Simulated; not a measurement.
Initial-state core-level shifts of neutral lawrencium when its valence configuration changes from [Rn] 5f14 7s2 7p1. Method: Dirac Kohn-Sham, LDA (Slater exchange, Perdew-Wang correlation), spin-unpolarised, spherical densities, finite nucleus; open shells are shared between the two j in proportion to 2j + 1; Fermi nuclear charge, rms radius 5.95 fm (estimated from 0.836 A^(1/3) + 0.57 fm); computed with a radial shooting solver on a logarithmic mesh with Libxc functionals. Shifts are changes of the shell-averaged eigenvalues in eV (positive: less bound); the change of the density at the nucleus, which sets a Mossbauer isomer shift, is in e/bohr^3, on a base of 1.567e+07.

valence                    2s       3p       3d      6p  density at nucleus
5f13.5 7s2 7p1.5       -4.660   -4.832   -4.831  -3.091                +271
5f14 7s1.5 7p1.5       -0.906   -0.901   -0.901  -0.888                -188
5f13 7s2 7p2           -9.457   -9.817   -9.815  -6.159                +557
5f13.5 6d0.5 7s2 7p1   -3.182   -3.368   -3.363  -1.666                +195
5f14 6d0.5 7s1 7p1.5   -0.420   -0.422   -0.419  -0.413                -436
5f12.5 6d0.5 7s2 7p2  -12.757  -13.339  -13.330  -7.710                +763
5f14 6d1 7s0.5 7p1.5   +0.008   0.000   +0.006  +0.012                -671
5f14 6d2 7p1           +1.428   +1.408   +1.419  +1.430                -904
5f13.5 6d1 7s1 7p1.5   -3.511   -3.701   -3.693  -1.999                -271

Cost: 10 timed runs behind this needed 0.2 to 0.27 s of wall time each (median 0.24 s), on one thread (processor not recorded).
